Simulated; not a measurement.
The platinum ion Pt4+, 74 electrons, occupied as [Xe] 4f14 5d6 (the NIST ground configuration).

Method: scalar-relativistic Kohn-Sham, exchange-only r2SCAN, spin-polarised, spherical densities, finite nucleus; open shells are filled with parallel spins first (spin-orbit coupling, left out, can overturn this in heavy ions); meta-GGA in the generalised Kohn-Sham scheme; Fermi nuclear charge, rms radius 5.427 fm; computed with a radial shooting solver on a logarithmic mesh with Libxc functionals.

Energy parts (hartree):
part                   energy
total             -18403.3692
kinetic            20521.1031
electron-nucleus  -45596.3275
Hartree             7020.4221
exchange            -348.5669

Orbitals (lengths in bohr, moments of r in powers of bohr):
1s up: occ. 1; eigenvalue (hartree) -2886.614; <r^2> 0.0004063
1s down: occ. 1; eigenvalue (hartree) -2886.615; <r^2> 0.0004063
2s up: occ. 1; eigenvalue (hartree) -509.7084; <r^2> 0.006202
2s down: occ. 1; eigenvalue (hartree) -509.6900; <r^2> 0.006201
2p up: occ. 3; eigenvalue (hartree) -441.9518; <r^2> 0.005203
2p down: occ. 3; eigenvalue (hartree) -441.9375; <r^2> 0.005203
3s up: occ. 1; eigenvalue (hartree) -121.5517; <r^2> 0.03997
3s down: occ. 1; eigenvalue (hartree) -121.5495; <r^2> 0.03996
3p up: occ. 3; eigenvalue (hartree) -101.7255; <r^2> 0.04101
3p down: occ. 3; eigenvalue (hartree) -101.7217; <r^2> 0.04101
3d up: occ. 5; eigenvalue (hartree) -80.16692; <r^2> 0.03403
3d down: occ. 5; eigenvalue (hartree) -80.15600; <r^2> 0.03403
4s up: occ. 1; eigenvalue (hartree) -27.83035; <r^2> 0.1943
4s down: occ. 1; eigenvalue (hartree) -27.81530; <r^2> 0.1944
4p up: occ. 3; eigenvalue (hartree) -21.29295; <r^2> 0.2215
4p down: occ. 3; eigenvalue (hartree) -21.27979; <r^2> 0.2215
4d up: occ. 5; eigenvalue (hartree) -13.30438; <r^2> 0.2533
4d down: occ. 5; eigenvalue (hartree) -13.28828; <r^2> 0.2530
4f up: occ. 7; eigenvalue (hartree) -4.44587; <r^2> 0.3250
4f down: occ. 7; eigenvalue (hartree) -4.42040; <r^2> 0.3204
5s up: occ. 1; eigenvalue (hartree) -5.69653; <r^2> 1.021
5s down: occ. 1; eigenvalue (hartree) -5.57739; <r^2> 1.003
5p up: occ. 3; eigenvalue (hartree) -3.97959; <r^2> 1.339
5p down: occ. 3; eigenvalue (hartree) -3.82894; <r^2> 1.314
5d up: occ. 5; eigenvalue (hartree) -1.96883; <r^2> 2.313
5d down: occ. 1; eigenvalue (hartree) -1.79177; <r^2> 2.359

The highest occupied level is 5d down at -48.757 eV. Spin moment in Bohr magnetons: 4. Summed over all electrons, <r^2> = 33.38 bohr^2, which gives a Langevin (diamagnetic) susceptibility term of -26.4 x 10^-6 cm^3/mol. The electron density at the nucleus is 2.116e+06 e/bohr^3 (large components only). The spin density at the nucleus is -34.75 e/bohr^3 (1s -0.04, 2s -4.92, 3s 1.20, 4s 7.58, 5s -38.57).

Run on one thread of a shared host, so times are rough (Arm Neoverse N1): 0.3 s of CPU time, 0.3 s wall, 12 iterations on 2189 mesh points.
